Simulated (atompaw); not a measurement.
## How hard is this europium PAW (atompaw) potential?

```json
{"Element": "europium (Eu)", "Generator": "atompaw 4.2.0.5", "Type": "PAW", "Functional": "PBE", "Relativity": "scalar-relativistic", "Frozen core": "[Xe]", "Valence charge": "9", "Reference configuration": "4f7 5d0 6s0 6p0 (charge +2)", "Partial waves": "6s (bound, empty): rc 3.00 bohr; 6s channel at -0.65 Ry: rc 3.00 bohr; 6p (bound, empty): rc 3.00 bohr; 6p channel at 0.05 Ry: rc 3.00 bohr; 5d (bound, empty): rc 3.00 bohr; 5d channel at 4.25 Ry: rc 3.00 bohr; 4f (bound): rc 1.00 bohr; 4f channel at -0.7 Ry: rc 1.00 bohr", "Local potential": "bessel scheme, radius 2.30 bohr", "Core correction": "smooth core density matched at 2.85 bohr", "Augmentation charge": "besselshape compensation charge, radius 2.70 bohr; PAW radius 3.00 bohr; waves and projectors: custom rrkj gramschmidtortho"}
```

The pseudo-atom Hamiltonian at the reference potential is diagonalised in spherical Bessel functions j_l(qr) that vanish at 20 bohr, with q² up to the cutoff. All-electron valence levels (Ry): 6s -1.0263, 6p -0.7270, 5d -1.0011, 4f -1.1869.

Question: How do the lowest levels (Ry) of each channel move with the cutoff, and are there ghosts?

Answer:

```csv
cutoff (Ry),s #1,s #2,s #3,p #1,p #2,d #1,d #2,f #1,f #2,Σ f·Δε (mRy)
8,-1.7707,-1.0262,-0.4232,-2.2700,-0.7269,-0.9924,-0.3454,-0.2990,-0.1723,6215.5
15,-1.7797,-1.0263,-0.4232,-2.3026,-0.7270,-1.0009,-0.3621,-0.3026,-0.1754,6190.1
25,-1.7800,-1.0263,-0.4233,-2.3036,-0.7270,-1.0011,-0.3644,-0.3050,-0.1775,6173.4
35,-1.7800,-1.0264,-0.4233,-2.3037,-0.7270,-1.0011,-0.3652,-0.3075,-0.1797,6156.0
50,-1.7800,-1.0264,-0.4233,-2.3038,-0.7270,-1.0011,-0.3658,-0.3157,-0.1871,6098.2
70,-1.7800,-1.0264,-0.4233,-2.3038,-0.7270,-1.0011,-0.3661,-0.5018,-0.2643,4795.7
100,-1.7800,-1.0264,-0.4233,-2.3038,-0.7270,-1.0011,-0.3662,-1.1049,-0.2884,574.3
140,-1.7800,-1.0264,-0.4233,-2.3038,-0.7270,-1.0011,-0.3663,-1.1840,-0.2894,20.5
180,-1.7800,-1.0264,-0.4233,-2.3038,-0.7270,-1.0011,-0.3663,-1.1851,-0.2894,12.7
260,-1.7800,-1.0264,-0.4233,-2.3038,-0.7270,-1.0011,-0.3663,-1.1867,-0.2894,1.5
400,-1.7800,-1.0264,-0.4233,-2.3038,-0.7270,-1.0011,-0.3663,-1.1869,-0.2894,0.0
```

Result: ghost states, extra bound levels that the all-electron valence spectrum of the same l lacks: p at -31.3 eV, s at -24.2 eV (a true bound ghost makes a file unfit for plane-wave use); 10 mRy is reached at 200 Ry and 1 mRy at 300 Ry.

The atompaw run behind this needed 20 s on one thread (processor not recorded).
